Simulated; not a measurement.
PBE against PBE0 for SiF(OH)3, multiplicity 1. Each level is taken at its own relaxed geometries (where no basis is named, def2-TZVP; DFT functionals carry a dispersion term only where D3 is named).

The structure compared is the lowest at PBE0 among those that both levels reach and that pass the checks made (modes over 15 cm⁻¹, clear bonding, no singlet with degenerate open orbitals and, where defined, T1 under 0.022 for singlets or 0.03 for open shells and <S²> within 0.1 of the pure value). Its geometry at PBE0:

```xyz
8

Si     0.1851    -0.0989    -0.1806
F      1.3377    -0.0923    -1.2683
O      0.0139     1.4152     0.3921
H      0.8037     1.8988     0.6374
O     -1.2456    -0.5414    -0.8000
H     -1.7762     0.1389    -1.2167
O      0.6659    -1.2013     0.9045
H      0.0154    -1.5189     1.5314
```
Charge 0, spin multiplicity 1.

```json
[
 {"quantity": "O[Si](O)(O)F (C3) above O[Si](O)(O)F (C1) [another conformation, F–Si–O–H torsions 59° against 47/85/165°] (kcal/mol)", "PBE": "0.1", "PBE0": "0.1", "PBE − PBE0": "0.0"},
 {"quantity": "Cs saddle (mode on H atoms) above the C3 minimum (kcal/mol)", "PBE": "1.1", "PBE0": "1.2", "PBE − PBE0": "-0.1"},
 {"quantity": "mean F–Si bond (Å)", "PBE": "1.604", "PBE0": "1.585", "PBE − PBE0": "+0.019"},
 {"quantity": "mean O–H bond (Å)", "PBE": "0.969", "PBE0": "0.958", "PBE − PBE0": "+0.011"},
 {"quantity": "mean O–Si bond (Å)", "PBE": "1.641", "PBE0": "1.623", "PBE − PBE0": "+0.018"},
 {"quantity": "highest mode (cm⁻¹)", "PBE": "3778", "PBE0": "3939", "PBE − PBE0": "-160"},
 {"quantity": "harmonic zero-point energy (kcal/mol)", "PBE": "28.11", "PBE0": "29.18", "PBE − PBE0": "-1.07"}
]
```

Energy differences are electronic, without zero-point terms. The ab initio and DFT runs are restricted. Only some starts were tried; other isomers or loose complexes may lie lower. Modes are matched by rank, not by symmetry. 

PBE0 is itself an approximate functional, so these are differences between two approximations. Differences are taken before rounding.
Bonds are judged by distance (1.2 times the sum of covalent radii, 1.32 for bridging hydrogen, 1.5 where pieces are held stiffly; atoms across a flat four-ring of two O, N, S or halogen bridges, and doubly bridged s-block atoms, are not joined).
